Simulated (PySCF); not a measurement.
A PySCF script (with the pyscf-properties extension) for the NMR shieldings of `CC(C)C(F)=[Se]`, C₄H₇FSe, on a GFN2-xTB geometry:

```python
import basis_set_exchange as bse
import numpy as np
from pyscf import gto, dft
from pyscf.prop import nmr

atoms = """
C    -1.112375   -0.860242   -0.235872
C     0.141254   -0.015325   -0.410425
C     1.184760   -0.338113    0.671688
C    -0.153927    1.445852   -0.350297
F     0.834047    2.185298   -0.873553
Se   -1.535063    2.269321    0.335879
H    -0.865062   -1.915264   -0.317997
H    -1.849051   -0.613708   -0.997449
H    -1.555763   -0.681375    0.740860
H     0.594647   -0.215290   -1.389688
H     0.769941   -0.143946    1.658534
H     1.465040   -1.386219    0.609486
H     2.077163    0.269497    0.541106
"""
names = dict.fromkeys(["C", "F", "Se", "H"], "pcSseg-1")
basis = {el: gto.basis.parse(bse.get_basis(n, elements=[el], fmt="nwchem")) for el, n in names.items()}
mol = gto.M(atom=atoms, basis=basis, charge=0, verbose=0)
mf = dft.RKS(mol, xc="PBE0")
mf.grids.level = 2
mf.grids.alignment = dft.numint.BLKSIZE   # the property module wants whole blocks of grid points
mf.conv_tol = 1e-9
mf.kernel()

calc = nmr.RKS(mf)   # GIAO
C = mf.mo_coeff
Co = C[:, mf.mo_occ > 0]
resp = mf.gen_response(singlet=True, hermi=2)
def vind(x):   # induced exchange potential for any number of trial vectors
    d = np.einsum("pi,xij,qj->xpq", C, 2 * x.reshape(-1, C.shape[1], Co.shape[1]), Co, optimize=True)
    return np.einsum("xpq,pi,qj->xij", resp(d - d.transpose(0, 2, 1)), C, Co, optimize=True).ravel()
mo1, _ = nmr.rhf.solve_mo1(calc, with_cphf=vind)
sigma = calc.kernel(mo1)
for i, s in enumerate(sigma):   # ppm
    print("%2d %-2s %9.2f" % (i, mol.atom_pure_symbol(i), np.trace(s) / 3))
```

Question: What does it print?

Answer: 
```
 0 C     161.62
 1 C     138.21
 2 C     160.12
 3 C     -79.33
 4 F      34.90
 5 Se    463.32
 6 H      30.59
 7 H      30.25
 8 H      29.96
 9 H      28.90
10 H      30.69
11 H      30.34
12 H      29.99
```

These numbers come from an equivalent density-fitted implementation of the same equations, which agrees with the script to about 0.01 ppm for H and up to a few tenths of a ppm for heavy atoms, so last digits may differ.

Relativistic effects, spin–orbit coupling among them, are left out; they matter for Se and for the light atoms bonded to it.

Size and cost of the density-fitted run: 161 basis functions, 17 s wall time on 1 thread of an Intel Xeon 6975P-C, shared host; peak memory 0.76 GiB.
